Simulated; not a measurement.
All-electron atom: Ds I in [Rn] 5f14 6d7.25 7s1 7p1.75 (fractional occupations, a model configuration). Calculated with a radial shooting solver on a logarithmic mesh with Libxc functionals: scalar-relativistic Kohn-Sham, r2SCAN, spin-unpolarised, spherical densities, finite nucleus; meta-GGA in the generalised Kohn-Sham scheme; Fermi nuclear charge, rms radius 6.05 fm (estimated from 0.836 A^(1/3) + 0.57 fm).

Normalised radial functions P(r) = r R(r), r in bohr:

r,5d,6p
0.0005377,0.0000,0.0021
0.0007464,0.0000,0.0035
0.001036,0.0001,0.0058
0.001438,0.0002,0.0095
0.001997,0.0005,0.0155
0.002772,0.0011,0.0251
0.003848,0.0024,0.0403
0.005299,0.0055,0.0625
0.007356,0.0125,0.0952
0.01021,0.0279,0.1382
0.01418,0.0601,0.1861
0.01968,0.1234,0.2218
0.02732,0.2351,0.2114
0.03792,0.4015,0.1129
0.05222,0.5766,-0.0761
0.0725,0.6346,-0.2712
0.1006,0.3632,-0.2578
0.1397,-0.2844,0.0773
0.1939,-0.8536,0.4080
0.2692,-0.5788,0.1727
0.3737,0.5707,-0.4591
0.5147,1.4543,-0.4906
0.7145,1.2829,0.3437
0.9918,0.5831,1.0414
1.377,0.1402,0.9375
1.911,0.0162,0.4488
2.653,0.0007,0.1195
3.683,0.0000,0.0163
5.072,0.0000,0.0010
7.041,0.0000,0.0000
9.775,0.0000,0.0000
13.57,0.0000,0.0000

5d: eigenvalue -254.38 eV, 2 radial nodes at r = 0.123, 0.322 bohr, <r> = 0.614 bohr, 90 % of the charge inside 0.885 bohr. 6p: eigenvalue -60.848 eV, 4 radial nodes at r = 0.0465, 0.132, 0.295, 0.636 bohr, <r> = 1.22 bohr, 90 % of the charge inside 1.75 bohr.

Cost: the calculation behind this took 0.14 s of wall time on one thread (processor not recorded).
